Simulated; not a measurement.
Molecular dynamics of H$_{3}$Os$_{24}$C

Input file:

```yaml
accuracy: low
crystal:
  lattice:
    - [5.48, 0.0, 0.0]
    - [4.11, 7.118729, 0.0]
    - [0.0, 0.0, 21.48969]
  atoms:
    - { symbol: Os, position: [-0.1666667, 0.2222222, 0.0465339] }
    - { symbol: Os, position: [0.3333333, 0.2222222, 0.0465339] }
    - { symbol: Os, position: [-0.1666667, 0.5555556, 0.0465339] }
    - { symbol: Os, position: [0.3333333, 0.5555556, 0.0465339] }
    - { symbol: Os, position: [-0.1666667, 0.8888889, 0.0465339] }
    - { symbol: Os, position: [0.3333333, 0.8888889, 0.0465339] }
    - { symbol: Os, position: [0.0, 0.0, 0.1471976] }
    - { symbol: Os, position: [0.5, 0.0, 0.1471976] }
    - { symbol: Os, position: [0.0, 0.3333333, 0.1471976] }
    - { symbol: Os, position: [0.5, 0.3333333, 0.1471976] }
    - { symbol: Os, position: [0.0, 0.6666667, 0.1471976] }
    - { symbol: Os, position: [0.5, 0.6666667, 0.1471976] }
    - { symbol: Os, position: [-0.1666667, 0.2222222, 0.2478612] }
    - { symbol: Os, position: [0.3333333, 0.2222222, 0.2478612] }
    - { symbol: Os, position: [-0.1666667, 0.5555556, 0.2478612] }
    - { symbol: Os, position: [0.3333333, 0.5555556, 0.2478612] }
    - { symbol: Os, position: [-0.1666667, 0.8888889, 0.2478612] }
    - { symbol: Os, position: [0.3333333, 0.8888889, 0.2478612] }
    - { symbol: Os, position: [0.0, 0.0, 0.3485248] }
    - { symbol: Os, position: [0.5, 0.0, 0.3485248] }
    - { symbol: Os, position: [0.0, 0.3333333, 0.3485248] }
    - { symbol: Os, position: [0.5, 0.3333333, 0.3485248] }
    - { symbol: Os, position: [0.0, 0.6666667, 0.3485248] }
    - { symbol: Os, position: [0.5, 0.6666667, 0.3485248] }
    - { symbol: C, position: [0.6715861, 0.0965141, 0.5147758] }
    - { symbol: H, position: [0.8282383, -0.0424279, 0.531528] }
    - { symbol: H, position: [0.7222939, 0.2015447, 0.531528] }
    - { symbol: H, position: [0.4627053, 0.1317744, 0.531528] }
basis:
  ecutwfc: 420.0
kpoints:
  mp_grid: { grid: [2, 2, 1] }
hamiltonian:
  xc: pbe
scf:
  occupations: { method: fermi_dirac, width: 0.15 }
  lower_state_search: "off"
md:
  timestep: 0.5
  n_steps: 340
  ensemble: nve
  initial_velocities: zero
  seed: 787944
  initial_site_velocities:
    - { site: 24, velocity: [0.00548, 0.0, -0.015055] }
    - { site: 25, velocity: [0.00548, 0.0, -0.015055] }
    - { site: 26, velocity: [0.00548, 0.0, -0.015055] }
    - { site: 27, velocity: [0.00548, 0.0, -0.015055] }
  constraints: [{ sites: [0, 1, 2, 3, 4, 5] }]
```

Run as:

```bash
$ dft run input.yaml --threads 4 --pin off --max-ram 10240MiB --backend cpu --events-out ev --progress --plain --runs-dir out
```

It starts from an unrelaxed structure (largest force component 1.19 eV/Å).

Output, in part (step lines):

```
md step     0: t =     0.00 fs  T =    70.3 K  F+E_penalty+E_count = -273512.97444144 eV  E_kin = 0.199991 eV  conserved = -273512.77445066 eV  (11 SCF iters)
md step     1: t =     0.50 fs  T =    73.1 K  F+E_penalty+E_count = -273512.98233850 eV  E_kin = 0.207881 eV  conserved = -273512.77445774 eV  (7 SCF iters)
md step     2: t =     1.00 fs  T =    77.3 K  F+E_penalty+E_count = -273512.99438841 eV  E_kin = 0.219913 eV  conserved = -273512.77447496 eV  (7 SCF iters)
md step     3: t =     1.50 fs  T =    82.9 K  F+E_penalty+E_count = -273513.01030263 eV  E_kin = 0.235801 eV  conserved = -273512.77450138 eV  (7 SCF iters)
md step     4: t =     2.00 fs  T =    89.7 K  F+E_penalty+E_count = -273513.02964721 eV  E_kin = 0.255112 eV  conserved = -273512.77453524 eV  (8 SCF iters)
md step     5: t =     2.50 fs  T =    97.5 K  F+E_penalty+E_count = -273513.05187679 eV  E_kin = 0.277303 eV  conserved = -273512.77457410 eV  (3 SCF iters)
md step     6: t =     3.00 fs  T =   106.1 K  F+E_penalty+E_count = -273513.07637413 eV  E_kin = 0.301759 eV  conserved = -273512.77461541 eV  (3 SCF iters)
md step     7: t =     3.50 fs  T =   115.3 K  F+E_penalty+E_count = -273513.10249013 eV  E_kin = 0.327834 eV  conserved = -273512.77465623 eV  (3 SCF iters)
[... lines left out ...]
md step   340: t =   170.00 fs  T =   491.2 K  F+E_penalty+E_count = -273514.17132544 eV  E_kin = 1.396704 eV  conserved = -273512.77462188 eV  (7 SCF iters)
```

The steps, from the saved trajectory:

```csv
time (fs),T (K),potential energy less start (eV),conserved less start (meV/atom)
0,70,0.000,0.00
5.5,153,-0.236,-0.01
11,212,-0.403,-0.01
16.5,194,-0.352,-0.01
22,204,-0.380,0.00
27.5,308,-0.676,-0.01
33,428,-1.017,-0.02
38.5,451,-1.081,-0.01
44,511,-1.253,0.00
49.5,684,-1.747,-0.03
55,666,-1.695,-0.01
60.5,621,-1.566,-0.02
66,498,-1.218,-0.04
71.5,279,-0.593,0.02
77,507,-1.243,-0.04
82.5,570,-1.420,-0.01
88,665,-1.691,-0.01
93.5,719,-1.846,-0.02
99,636,-1.609,-0.02
104.5,673,-1.715,-0.04
110,605,-1.520,-0.04
115.5,496,-1.210,-0.02
121,503,-1.230,-0.04
126.5,466,-1.126,-0.02
132,433,-1.032,-0.03
137.5,358,-0.818,-0.01
143,420,-0.996,-0.04
148.5,356,-0.813,-0.01
154,374,-0.864,-0.01
159.5,429,-1.021,-0.02
165,493,-1.203,-0.03
```

The run went to its last step. The conserved energy stayed within 0.05 meV per atom of its start (net change -0.0061 meV per atom), so the integration is sound. A run of 0.17 ps of so small a system gives no equilibrium averages. Limits of this set-up: coarse k mesh, slab without dipole correction, odd electron count without spin, a typed lattice constant that wasn't relaxed here, low accuracy level.

Mean squared displacements from the first frame to the last: Os 0.01 Å², C 6.98 Å², H 7.52 Å².

Last frame:

```xyz
28
Lattice="5.4800 0.0000 0.0000 4.1100 7.1187 0.0000 0.0000 0.0000 21.4897" Properties=species:S:1:pos:R:3
Os 0.000 1.582 1.000
Os 2.740 1.582 1.000
Os 1.370 3.955 1.000
Os 4.110 3.955 1.000
Os 2.740 6.328 1.000
Os 5.480 6.328 1.000
Os 0.003 0.014 3.104
Os 2.747 0.018 3.108
Os 1.373 2.391 3.103
Os 4.107 2.387 3.118
Os 2.739 4.762 3.101
Os 5.481 4.756 3.092
Os 0.014 1.598 5.230
Os 2.758 1.571 5.241
Os 1.370 3.951 5.218
Os 4.131 3.949 5.226
Os 2.741 6.310 5.237
Os 5.512 6.312 5.222
Os 0.052 -0.037 7.310
Os 2.828 0.030 7.455
Os 1.369 2.398 7.391
Os 4.099 2.366 7.395
Os 2.732 4.747 7.378
Os 5.518 4.749 7.385
C 1.931 1.490 9.748
H 1.491 0.526 9.885
H 2.789 1.590 10.406
H 1.289 2.255 10.293
```

Run time: 31 min on 4 threads of INTEL(R) XEON(R) PLATINUM 8581C CPU @ 2.30GHz (Emerald Rapids), on a shared host, peak memory 3.8 GiB.
